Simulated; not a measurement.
Cn I, configuration [Rn] 5f14 6d9.75 7s2 7d0.25 (fractional occupations, a model configuration). Method: Dirac Kohn-Sham, PBEsol, spin-unpolarised, spherical densities, finite nucleus; open shells fill j = l - 1/2 first; Fermi nuclear charge, rms radius 6.07 fm (estimated from 0.836 A^(1/3) + 0.57 fm); computed with a radial shooting solver on a logarithmic mesh with Libxc functionals.

Normalised radial functions P(r) = r R(r) (large component), r in bohr:

```
   r/bohr * 6d3/2, o 6d5/2, + 7d3/2 (the largest magnitude, 0.887, reaches the edge; | marks zero, & curves that meet)
0.0004473                             &
0.0006567                             &
0.0009565                             &
 0.001404                             &
 0.002045                             &
 0.003003                             &
 0.004409                             &
 0.006421                             &
 0.009427                             &
  0.01373                             +&
  0.02016                             +o*
  0.02936                             +  &
   0.0431                             +    &
  0.06328                             +     o*
  0.09216                             +   *o
   0.1353                         * o +
   0.1971                    *o       +
   0.2893                           o*+
   0.4248                             +          o *
   0.6186                             +     * o
   0.9083             *  o            +
    1.323  * o                        +
    1.942        &                    +
    2.851                  o*         +
    4.153                         o*  +
    6.097                            o*+
     8.88                             & +
    13.04                             &   +
    18.99                             &      +
    27.88                             &      +
    40.93                             & +
    59.61                             &
```

6d3/2: eigenvalue -12.356 eV, 3 radial nodes at r = 0.115, 0.295, 0.692 bohr, <r> = 1.65 bohr, 90 % of the charge inside 2.50 bohr. 6d5/2: eigenvalue -9.117 eV, 3 radial nodes at r = 0.121, 0.308, 0.724 bohr, <r> = 1.80 bohr, 90 % of the charge inside 2.76 bohr. 7d3/2: eigenvalue -0.269 eV, 4 radial nodes at r = 0.115, 0.294, 0.687, 2.24 bohr, <r> = 23.8 bohr, 90 % of the charge inside 32.7 bohr.

Time and hardware: the run behind this took 0.59 s of wall time on one thread (processor not recorded).
